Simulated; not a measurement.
A set of 12 reactions (carbene extrusion), with CCSD(T)/CBS values in kJ/mol:

```
                                                         reaction     ΔE
             `CC[SiH2][TeH]` → `[CH2]` (triplet) + `C[SiH2][TeH]`  427.6
                   `BO[SiH2]SC` → `[CH2]` (triplet) + `BO[SiH2]S`  423.4
                           `BCC(C)O` → `[CH2]` (triplet) + `BCCO`  453.7
                   `CN(C)[SiH3]` → `[CH2]` (triplet) + `CN[SiH3]`  407.8
                            `FCS[SiH2]Cl` → `[CH]F` + `S[SiH2]Cl`  354.5
                       `CCB(S)Br` → `[CH2]` (triplet) + `CB(S)Br`  427.8
          `C[S][SnH2][Cl]` → `[CH2]` (triplet) + `[SH][SnH2][Cl]`  423.5
                       `C=CB(C)Cl` → `C=CBCl` + `[CH2]` (triplet)  483.9
              `CO[Si](C)(O)F` → `[CH2]` (triplet) + `CO[SiH](O)F`  489.1
`[CH3][InH][CH2][SiH3]` → `[CH2]` (triplet) + `[SiH3][CH2][InH2]`  463.9
       `C[SiH2][GeH2][CH3]` → `C[SiH2][GeH3]` + `[CH2]` (triplet)  463.5
             `CO[Si](N)(F)F` → `[CH2]` (triplet) + `N[Si](O)(F)F`  378.4
```

Isolated molecules relaxed with PBE0-D4/def2-TZVP; ΔE leaves out vibrations. CCSD(T)/CBS adds triple-zeta CCSD(T) − MP2 to the extrapolated MP2 energy (def2 sets, frozen cores). This one scheme is used for every species. DFT in def2-TZVPP. B3LYP here is the variant with VWN-RPA as its local correlation; programs differ in this. Triplets are unrestricted, without spin–orbit coupling. Elements past krypton have def2 core potentials. For Br, Ge, In, Sn, Te outer-core shells are correlated without core-valence functions, which leaves a few kJ/mol of doubt a bond. Scalar relativity is left out up to krypton. Each species was taken in one conformer, which may not be the lowest.

Question: Give the mean, mean absolute and largest difference (level minus CCSD(T)/CBS, kJ/mol) for: PBE-D4, ωB97M-V, B2PLYP, PBE, r2SCAN, B3LYP, HF/def2-TZVPP, MP2/def2-TZVPP, CCSD/def2-TZVPP, CCSD(T)/def2-TZVPP, SCS-MP2/def2-QZVPP, HF/CBS(def2), MP2/CBS(def2), CCSD/CBS(def2). (Estimate.)

Answer: Computed: 
```tsv
level	mean	mean absolute	largest
PBE-D4	7.2	7.2	21.6
ωB97M-V	1.5	2.5	6.1
B2PLYP	-10.3	10.3	-13.0
PBE	-0.2	3.3	13.2
r2SCAN	-21.2	24.7	-29.6
B3LYP	-18.5	18.5	-23.0
HF/def2-TZVPP	-142.7	142.7	-160.8
MP2/def2-TZVPP	3.5	3.9	21.0
CCSD/def2-TZVPP	-22.7	22.7	-27.1
CCSD(T)/def2-TZVPP	-11.6	11.6	-14.5
SCS-MP2/def2-QZVPP	9.3	9.3	11.0
HF/CBS(def2)	-142.8	142.8	-160.4
MP2/CBS(def2)	15.1	15.1	29.5
CCSD/CBS(def2)	-11.2	11.2	-12.7
```

The largest T1 diagnostic in the set is 0.018, for `[CH]F` (customary mark 0.02).

CCSD(T)/CBS is a level of theory with its own doubt, and the functionals carry their triple-zeta basis error, so these figures describe this set and don't rank the functionals.

Wall-clock times of runs on species here (3 to 14 atoms): PBE-D4/def2-TZVPP single point (26 runs), 0.5 to 5 s each on 2 to 4 threads, plus one NVIDIA H100 GPU for 2 of the runs; CCSD(T)/def2-QZVPP single point (3 runs), 5.5 to 29 s each on 2 threads, plus one NVIDIA H100 GPU for one of the runs; MP2/def2-QZVPP single point (23 runs), 3.9 to 47 s each on 2 to 4 threads, plus one NVIDIA H100 GPU for 3 of the runs; PBE0-D4/def2-TZVP vibrational analysis (19 runs), 1.9 s to 5.9 min each on 2 to 4 threads, plus one NVIDIA H100 GPU for one of the runs. They ran on various AMD EPYC, Arm Neoverse and Intel Xeon processors (where recorded). Some hosts and some GPUs were shared, so the times are rough. The program was a development build.
